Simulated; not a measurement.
`C[S][GeH]([NH2])[F]` at its PBE0-D4/def2-TZVP geometry, where that method's forces vanish. Total charge 0; spin multiplicity 1.

```xyz
11

C     1.0217   -1.1856   -1.0829
S     0.0130   -1.7163    0.3338
Ge   -0.4631    0.2357    1.1967
N    -0.9982    1.3668   -0.1272
F     0.9675    1.0458    1.7734
H     1.0615   -2.0299   -1.7703
H     0.5658   -0.3309   -1.5800
H     2.0299   -0.9347   -0.7578
H    -1.3621    0.0326    2.4268
H    -0.9311    2.3458    0.1143
H    -1.9048    1.1707   -0.5266
```

Problem. What forces (eV/Å) does r2SCAN-D4/def2-TZVPP give on these atoms in the Gaussian-basis code of the program? (An estimate is asked.)

Solution. The program gave:
```
C1   0.108  0.058 -0.155
S2  -0.099 -0.090  0.125
Ge3 -0.081 -0.037  0.085
N4   0.067  0.009 -0.056
F5   0.031  0.031 -0.008
H6   0.002  0.022  0.016
H7   0.015 -0.028  0.008
H8  -0.016 -0.001 -0.010
H9   0.028 -0.002 -0.021
H10 -0.025  0.027  0.016
H11 -0.032  0.010  0.001
```

Wall-clock times of runs on this molecule (11 atoms): PBE0-D4/def2-TZVPP single point, 7.5 s on 2 threads; PBE0-D4/def2-TZVP relaxation, 27 s on one NVIDIA H100 GPU, with 2 threads. The processor was AMD EPYC 7R13. The hosts and some GPUs were shared with other jobs. The program was a development build.
